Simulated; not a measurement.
# Molecular dynamics of AlH₄NSSi

Input file:

```yaml
crystal:
  periodic: [false, false, false]
  atoms:
    - { symbol: "N", position_ang: [-1.084022, 1.770703, -0.223234] }
    - { symbol: Al, position_ang: [-0.280495, 0.249647, -0.231485] }
    - { symbol: Si, position_ang: [1.035976, -1.328691, 0.516779] }
    - { symbol: S, position_ang: [-0.078699, -1.477497, -1.356384] }
    - { symbol: H, position_ang: [-0.999778, 2.491738, 0.510483] }
    - { symbol: H, position_ang: [-1.729041, 2.103606, -0.957663] }
    - { symbol: H, position_ang: [2.460351, -1.430053, 0.302044] }
    - { symbol: H, position_ang: [0.675718, -2.379454, 1.43946] }
basis:
  gaussian: { orbitals: STO-3G }
hamiltonian:
  xc: cam_b3lyp
md:
  timestep: 0.5
  n_steps: 266
  ensemble: nvt_nose_hoover
  temperature: 400.0
  initial_velocities: maxwell_boltzmann
  seed: 138348
  masses: [{ species: H, mass: 3.016 }]
scf:
  lower_state_search: "off"
```

Launched with:

```bash
$ dft run input.yaml --threads 1 --pin off --max-ram 2048MiB --backend cpu --events-out ev --progress --plain --runs-dir out
```

It starts from a relaxed structure.

Output, in part (one step line in 5, the closing report, with atoms numbered from 0):

```
md step     0: t =     0.00 fs  T =   400.0 K  F+E_penalty+E_count = -26552.72794335 eV  E_kin = 0.310224 eV  conserved = -26552.41771935 eV  (12 SCF iters)
md step     5: t =     2.50 fs  T =   327.5 K  F+E_penalty+E_count = -26552.67117489 eV  E_kin = 0.253974 eV  conserved = -26552.41720705 eV  (13 SCF iters)
md step    10: t =     5.00 fs  T =   277.2 K  F+E_penalty+E_count = -26552.63218074 eV  E_kin = 0.215015 eV  conserved = -26552.41722536 eV  (12 SCF iters)
md step    15: t =     7.50 fs  T =   266.1 K  F+E_penalty+E_count = -26552.62357352 eV  E_kin = 0.206357 eV  conserved = -26552.41740629 eV  (12 SCF iters)
md step    20: t =    10.00 fs  T =   235.0 K  F+E_penalty+E_count = -26552.59902764 eV  E_kin = 0.182262 eV  conserved = -26552.41715480 eV  (13 SCF iters)
md step    25: t =    12.50 fs  T =   248.2 K  F+E_penalty+E_count = -26552.60937223 eV  E_kin = 0.192498 eV  conserved = -26552.41755301 eV  (12 SCF iters)
md step    30: t =    15.00 fs  T =   181.5 K  F+E_penalty+E_count = -26552.55698578 eV  E_kin = 0.140748 eV  conserved = -26552.41726889 eV  (13 SCF iters)
md step    35: t =    17.50 fs  T =   142.0 K  F+E_penalty+E_count = -26552.52583776 eV  E_kin = 0.110146 eV  conserved = -26552.41703730 eV  (13 SCF iters)
md step    40: t =    20.00 fs  T =   207.3 K  F+E_penalty+E_count = -26552.57657087 eV  E_kin = 0.160804 eV  conserved = -26552.41759438 eV  (13 SCF iters)
md step    45: t =    22.50 fs  T =   180.4 K  F+E_penalty+E_count = -26552.55469799 eV  E_kin = 0.139902 eV  conserved = -26552.41727680 eV  (13 SCF iters)
md step    50: t =    25.00 fs  T =   162.0 K  F+E_penalty+E_count = -26552.53974023 eV  E_kin = 0.125679 eV  conserved = -26552.41715691 eV  (13 SCF iters)
md step    55: t =    27.50 fs  T =   200.0 K  F+E_penalty+E_count = -26552.56871502 eV  E_kin = 0.155138 eV  conserved = -26552.41747674 eV  (13 SCF iters)
md step    60: t =    30.00 fs  T =   195.8 K  F+E_penalty+E_count = -26552.56410655 eV  E_kin = 0.151840 eV  conserved = -26552.41713542 eV  (13 SCF iters)
md step    65: t =    32.50 fs  T =   245.0 K  F+E_penalty+E_count = -26552.60146869 eV  E_kin = 0.190032 eV  conserved = -26552.41748107 eV  (13 SCF iters)
md step    70: t =    35.00 fs  T =   231.5 K  F+E_penalty+E_count = -26552.58950160 eV  E_kin = 0.179541 eV  conserved = -26552.41746506 eV  (13 SCF iters)
md step    75: t =    37.50 fs  T =   170.5 K  F+E_penalty+E_count = -26552.54047326 eV  E_kin = 0.132254 eV  conserved = -26552.41694500 eV  (13 SCF iters)
md step    80: t =    40.00 fs  T =   238.6 K  F+E_penalty+E_count = -26552.59249746 eV  E_kin = 0.185074 eV  conserved = -26552.41752098 eV  (13 SCF iters)
md step    85: t =    42.50 fs  T =   238.9 K  F+E_penalty+E_count = -26552.59078339 eV  E_kin = 0.185294 eV  conserved = -26552.41743938 eV  (13 SCF iters)
md step    90: t =    45.00 fs  T =   183.6 K  F+E_penalty+E_count = -26552.54595219 eV  E_kin = 0.142395 eV  conserved = -26552.41711991 eV  (13 SCF iters)
md step    95: t =    47.50 fs  T =   185.5 K  F+E_penalty+E_count = -26552.54615464 eV  E_kin = 0.143837 eV  conserved = -26552.41743809 eV  (13 SCF iters)
md step   100: t =    50.00 fs  T =   152.6 K  F+E_penalty+E_count = -26552.51881852 eV  E_kin = 0.118361 eV  conserved = -26552.41711058 eV  (13 SCF iters)
md step   105: t =    52.50 fs  T =   183.7 K  F+E_penalty+E_count = -26552.54156407 eV  E_kin = 0.142446 eV  conserved = -26552.41733401 eV  (13 SCF iters)
md step   110: t =    55.00 fs  T =   190.6 K  F+E_penalty+E_count = -26552.54517814 eV  E_kin = 0.147851 eV  conserved = -26552.41760057 eV  (13 SCF iters)
md step   115: t =    57.50 fs  T =    92.5 K  F+E_penalty+E_count = -26552.46689215 eV  E_kin = 0.071748 eV  conserved = -26552.41695205 eV  (13 SCF iters)
md step   120: t =    60.00 fs  T =   109.7 K  F+E_penalty+E_count = -26552.47951564 eV  E_kin = 0.085058 eV  conserved = -26552.41733633 eV  (13 SCF iters)
md step   125: t =    62.50 fs  T =   124.3 K  F+E_penalty+E_count = -26552.48939969 eV  E_kin = 0.096440 eV  conserved = -26552.41742679 eV  (13 SCF iters)
md step   130: t =    65.00 fs  T =    90.8 K  F+E_penalty+E_count = -26552.46163210 eV  E_kin = 0.070440 eV  conserved = -26552.41704138 eV  (13 SCF iters)
md step   135: t =    67.50 fs  T =   133.2 K  F+E_penalty+E_count = -26552.49330100 eV  E_kin = 0.103283 eV  conserved = -26552.41742706 eV  (13 SCF iters)
md step   140: t =    70.00 fs  T =   133.5 K  F+E_penalty+E_count = -26552.49120748 eV  E_kin = 0.103517 eV  conserved = -26552.41718024 eV  (13 SCF iters)
md step   145: t =    72.50 fs  T =   170.0 K  F+E_penalty+E_count = -26552.51728111 eV  E_kin = 0.131833 eV  conserved = -26552.41717760 eV  (13 SCF iters)
md step   150: t =    75.00 fs  T =   229.8 K  F+E_penalty+E_count = -26552.56071625 eV  E_kin = 0.178254 eV  conserved = -26552.41761933 eV  (13 SCF iters)
md step   155: t =    77.50 fs  T =   169.9 K  F+E_penalty+E_count = -26552.51011697 eV  E_kin = 0.131734 eV  conserved = -26552.41695967 eV  (13 SCF iters)
md step   160: t =    80.00 fs  T =   214.4 K  F+E_penalty+E_count = -26552.54180789 eV  E_kin = 0.166315 eV  conserved = -26552.41718670 eV  (13 SCF iters)
md step   165: t =    82.50 fs  T =   291.8 K  F+E_penalty+E_count = -26552.59747163 eV  E_kin = 0.226313 eV  conserved = -26552.41756243 eV  (13 SCF iters)
md step   170: t =    85.00 fs  T =   261.0 K  F+E_penalty+E_count = -26552.56798821 eV  E_kin = 0.202401 eV  conserved = -26552.41705216 eV  (13 SCF iters)
md step   175: t =    87.50 fs  T =   274.0 K  F+E_penalty+E_count = -26552.57360242 eV  E_kin = 0.212541 eV  conserved = -26552.41741543 eV  (13 SCF iters)
md step   180: t =    90.00 fs  T =   231.6 K  F+E_penalty+E_count = -26552.53556143 eV  E_kin = 0.179616 eV  conserved = -26552.41716389 eV  (13 SCF iters)
md step   185: t =    92.50 fs  T =   216.6 K  F+E_penalty+E_count = -26552.51973387 eV  E_kin = 0.168020 eV  conserved = -26552.41695922 eV  (13 SCF iters)
md step   190: t =    95.00 fs  T =   292.4 K  F+E_penalty+E_count = -26552.57416993 eV  E_kin = 0.226800 eV  conserved = -26552.41755748 eV  (13 SCF iters)
md step   195: t =    97.50 fs  T =   247.4 K  F+E_penalty+E_count = -26552.53339446 eV  E_kin = 0.191851 eV  conserved = -26552.41713222 eV  (13 SCF iters)
md step   200: t =   100.00 fs  T =   222.8 K  F+E_penalty+E_count = -26552.50986901 eV  E_kin = 0.172788 eV  conserved = -26552.41699454 eV  (13 SCF iters)
md step   205: t =   102.50 fs  T =   269.9 K  F+E_penalty+E_count = -26552.54198467 eV  E_kin = 0.209309 eV  conserved = -26552.41747357 eV  (13 SCF iters)
md step   210: t =   105.00 fs  T =   229.4 K  F+E_penalty+E_count = -26552.50518597 eV  E_kin = 0.177917 eV  conserved = -26552.41697433 eV  (13 SCF iters)
md step   215: t =   107.50 fs  T =   248.7 K  F+E_penalty+E_count = -26552.51592337 eV  E_kin = 0.192898 eV  conserved = -26552.41722669 eV  (13 SCF iters)
md step   220: t =   110.00 fs  T =   253.6 K  F+E_penalty+E_count = -26552.51474801 eV  E_kin = 0.196683 eV  conserved = -26552.41727650 eV  (13 SCF iters)
md step   225: t =   112.50 fs  T =   234.5 K  F+E_penalty+E_count = -26552.49492073 eV  E_kin = 0.181858 eV  conserved = -26552.41678515 eV  (13 SCF iters)
md step   230: t =   115.00 fs  T =   346.4 K  F+E_penalty+E_count = -26552.57694300 eV  E_kin = 0.268624 eV  conserved = -26552.41744582 eV  (14 SCF iters)
md step   235: t =   117.50 fs  T =   365.1 K  F+E_penalty+E_count = -26552.58444366 eV  E_kin = 0.283187 eV  conserved = -26552.41721341 eV  (13 SCF iters)
md step   240: t =   120.00 fs  T =   361.4 K  F+E_penalty+E_count = -26552.57489782 eV  E_kin = 0.280315 eV  conserved = -26552.41684294 eV  (13 SCF iters)
md step   245: t =   122.50 fs  T =   460.9 K  F+E_penalty+E_count = -26552.64554598 eV  E_kin = 0.357476 eV  conserved = -26552.41747122 eV  (20 SCF iters)
md step   250: t =   125.00 fs  T =   451.6 K  F+E_penalty+E_count = -26552.63018916 eV  E_kin = 0.350213 eV  conserved = -26552.41705504 eV  (13 SCF iters)
md step   255: t =   127.50 fs  T =   453.9 K  F+E_penalty+E_count = -26552.62507825 eV  E_kin = 0.352024 eV  conserved = -26552.41711618 eV  (14 SCF iters)
md step   260: t =   130.00 fs  T =   448.7 K  F+E_penalty+E_count = -26552.61449856 eV  E_kin = 0.348020 eV  conserved = -26552.41740731 eV  (19 SCF iters)
md step   265: t =   132.50 fs  T =   354.2 K  F+E_penalty+E_count = -26552.53481142 eV  E_kin = 0.274671 eV  conserved = -26552.41669440 eV  (14 SCF iters)
md step   266: t =   133.00 fs  T =   350.1 K  F+E_penalty+E_count = -26552.53064831 eV  E_kin = 0.271497 eV  conserved = -26552.41667185 eV  (14 SCF iters)
Total energy: -26552.53074307 eV, -975.7875068562 hartree
Atom 0 at    -1.043898     1.740663    -0.286598 Å, force     0.417298     1.255975     2.629259 eV/Å
Atom 1 at    -0.299127     0.212726    -0.166135 Å, force    -0.458301     0.886758    -0.020693 eV/Å
Atom 2 at     1.037804    -1.323693     0.481003 Å, force     1.734835    -1.003440     1.199228 eV/Å
Atom 3 at    -0.095324    -1.443603    -1.346068 Å, force     0.101990    -0.698716    -0.840193 eV/Å
Atom 4 at    -1.108369     2.467453     0.485161 Å, force     0.359188    -1.088520    -0.735785 eV/Å
Atom 5 at    -1.578037     2.121259    -1.039560 Å, force    -1.020838     0.317006    -1.762578 eV/Å
Atom 6 at     2.532010    -1.330122     0.377725 Å, force    -1.237864    -0.046223    -0.156590 eV/Å
Atom 7 at     0.701690    -2.409778     1.404128 Å, force     0.103692     0.377161    -0.312648 eV/Å
Dipole moment:    -0.233821     0.609804     0.273903 e Å
```

The run went to its last step. The conserved energy stayed within 0.13 meV per atom of its start (net change 0.13 meV per atom), so the integration is sound. The mean temperature of the second half is 30 % below the set value. A run of 0.13 ps of so small a system gives no equilibrium averages. Limits of this set-up: minimal basis.

The same pairs are bonded in the first frame and the last. Pairs count as bonded within 1.25 times the sum of covalent radii (0.12 Å more for H–H).

Last frame:

```xyz
8
Properties=species:S:1:pos:R:3
N -1.044 1.741 -0.287
Al -0.299 0.213 -0.166
Si 1.038 -1.324 0.481
S -0.095 -1.444 -1.346
H -1.108 2.467 0.485
H -1.578 2.121 -1.040
H 2.532 -1.330 0.378
H 0.702 -2.410 1.404
```

The run took 5 min on 1 thread of Arm Neoverse V2, with other jobs on the host, peak memory 0.089 GiB.
